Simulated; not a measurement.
The numbers below are computed, except where a source is named.
All-electron atom: Ni I in [Ar] 3d8 4s2.

Code: a radial shooting solver on a logarithmic mesh with Libxc functionals. Model: scalar-relativistic Kohn-Sham, PBE, spin-unpolarised, spherical densities, finite nucleus; Fermi nuclear charge, rms radius 3.7757 fm.

Energy parts (hartree):
part                       energy
total                 -1520.53127
kinetic                1541.63720
electron-nucleus      -3649.43702
Hartree                 650.49560
exchange-correlation    -63.22704

Orbitals (lengths in bohr, moments of r in powers of bohr; r(max) is where P^2 peaks):
\begin{tabular}{lrrrrr}
orbital & occ. & eigenvalue (hartree) & <1/r> & <r> & r(max) \\ \hline
1s & 2 & -301.7905 & 28.09 & 0.05409 & 0.03540 \\
2s & 2 & -36.08143 & 6.070 & 0.2449 & 0.2045 \\
2p & 6 & -31.04155 & 5.957 & 0.2153 & 0.1648 \\
3s & 2 & -4.08132 & 1.918 & 0.7400 & 0.6393 \\
3p & 6 & -2.62346 & 1.770 & 0.7785 & 0.6469 \\
3d & 8 & -0.32612 & 1.360 & 1.011 & 0.6300 \\
4s & 2 & -0.20738 & 0.4646 & 2.807 & 2.236 \\
\end{tabular}

The highest occupied level is 4s at -5.643 eV. Summed over all electrons, <r^2> = 35.63 bohr^2, which gives a Langevin (diamagnetic) susceptibility term of -28.2 x 10^-6 cm^3/mol.

Timing: the calculation behind this took 0.12 s of wall time on one thread of Arm Neoverse N1. The host was shared, so the time is rough.
